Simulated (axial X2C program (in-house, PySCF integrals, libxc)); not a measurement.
FlH: from the spin-free to the two-component result

All values were computed with an axial X2C code built on PySCF integrals. Spin-free means the one-electron spin-free X2C Hamiltonian; two-component (2c) means X2C with spin–orbit coupling and atomic mean-field two-electron Coulomb and Gaunt terms, so the difference of the two also holds small scalar two-electron terms. Basis: Fl dyall-cv3z [14s16p11d8f1g], H dyall-v3z [6s2p1d] (cores contracted in-house); Gaussian nuclei, density fitting, unrestricted open shells. Masses: Fl 289 u (mass number), H 1.008 u.

Spin-free state: M_S = 1/2, Λ = 1 (beyond evenly filled blocks: π+α); fragments Fl + H.

| level | Re (Å) | ωe (cm⁻¹) | De (eV) | μ (D) |
| --- | --- | --- | --- | --- |
| PBE0 | 1.946 | 1496.2 | 2.262 | -1.99 |
| MP2 | 1.918 | 1574.3 | 2.136 | n/a |
| CCSD | 1.943 | 1493.2 | 2.306 | n/a |
| CCSD(T) | 1.945 | 1483.8 | 2.345 | n/a |
| B3LYP | 1.961 | 1460.9 | 2.436 | -2.05 |

Correlated methods: 15 electrons correlated (number of frozen shells: Fl 6 s, 5 p, 3 d, 2 f; H none), 181 virtual spin orbitals or spinors in MP2, 90 natural virtuals in coupled cluster.

Dipoles are positive if H is the positive end.

Task: Within this multiplet, which Ω should lie lowest by the rule for regular and inverted multiplets?

Result: The open π shell holds one electron, so the multiplet is regular: Ω = Λ − 1/2 = 1/2. The PBE0 2c search agrees.

Two-component determinant lowest at the distance of the search:

Ω = 1/2 (⟨Sz⟩ = 0.13, ⟨Lz⟩ = 0.37 at HF); fragments Fl + H.

```
  level  Re (Å)  ωe (cm⁻¹)  De (eV)  μ (D)
   PBE0   2.077      807.0    0.190  -1.34
    MP2   2.052      534.7      n/a    n/a
   CCSD   2.022      842.6    0.095    n/a
CCSD(T)   2.009      901.2    0.122    n/a
  B3LYP   2.117      761.5    0.265  -1.43
```

Task: From the two tables, how do the constants change at the CCSD(T) level (2c against spin-free)?

Result: At the CCSD(T) level Re increases by 0.064 Å and ωe drops by 582.6 cm⁻¹; De changes by -2.223 eV.

The state is a single determinant with fixed occupations, the lowest that a limited PBE0 search found. Dissociation energies refer to the lowest single-determinant-based atoms at the same level and basis. Density functionals use the spin component along the axis (collinear). Coupled cluster ran in a truncated set of natural virtual spinors; the MP2 energy of the rest was added. (T) has no such correction and the atoms are truncated less, which lowers De at CCSD(T) by a hundredth of an eV or more. The functionals have no current-density term, which raises determinants with orbital currents, atoms included. The determinant is spin-polarised beyond a pure state at some levels (its spin-free form has ⟨S²⟩ too high), which makes Re and μ there less reliable.

Timing: 8 timed runs behind this (inputs of 2 atoms) needed 7 to 83 s of wall time each (median 10 s), on one thread of Intel Xeon at 2.3 GHz. The hosts were shared with other jobs, which can slow a run.
